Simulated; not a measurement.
Reactions of `[Cl][GaH2]`.

Gas-phase electronic energies from the program, PBE0-D4/def2-TZVP geometries. CCSD(T)/CBS adds triple-zeta CCSD(T) − MP2 to the extrapolated MP2 energy (def2 sets, frozen cores). This one scheme is used for every species, atoms too. Open shells (•) are unrestricted, without spin–orbit coupling. Spin–orbit coupling would lower the free atoms: a little for Cl, F; clearly for Ga. Bonds to Ga are less sure, by a few kJ/mol each and by 10 to 20 or more in all where they break to atoms, as the def2 sets lack core-valence functions. Scalar relativity is left out up to krypton. Each species was taken in one conformer, which may not be the lowest.

Q: Order these by ΔE at CCSD(T)/CBS, lowest first. (Estimate.)
A. `[Cl][GaH2]` → Cl• + Ga• + 2 H•
B. `[Cl][GaH2]` + H• → `[Cl][GaH]`• + H₂
C. `[Cl][GaH2]` → Cl• + `[GaH2]`•
D. `[Cl][GaH2]` + `O[SiH](S)Cl` → `S[SiH](Cl)[O][GaH2]` + HCl
E. `[Cl][GaH2]` + `[SiH3][CH2][GaH][Cl]` → `[SiH3][CH2][GaH2]` + `[Cl][GaH][Cl]`
F. `[Cl][GaH2]` + F• → `[Cl][GaH]`• + H–F
G. `[Cl][GaH2]` + Cl• → `[Cl][GaH]`• + HCl
H. `[Cl][GaH2]` + `C=N` → `C=[N][GaH2]` + HCl

A: F (-56.7 kcal/mol), B (-24.4 kcal/mol), G (-22.0 kcal/mol), E (+4.2 kcal/mol), D (+8.4 kcal/mol), H (+23.8 kcal/mol), C (+112.7 kcal/mol), A (+224.9 kcal/mol).

Largest T1 diagnostic: 0.017, for `C=[N][GaH2]`.

Wall times of runs on species here (2 to 10 atoms): PBE0-D4/def2-TZVP relaxation (13 runs), 0.15 s to 3 min each; PBE0-D4/def2-TZVP vibrational analysis (12 runs), 0.15 s to 3.2 min each. They ran on 2 to 4 threads of various Arm Neoverse and Intel Xeon processors (where recorded). Some hosts were shared, and the program was a development build.
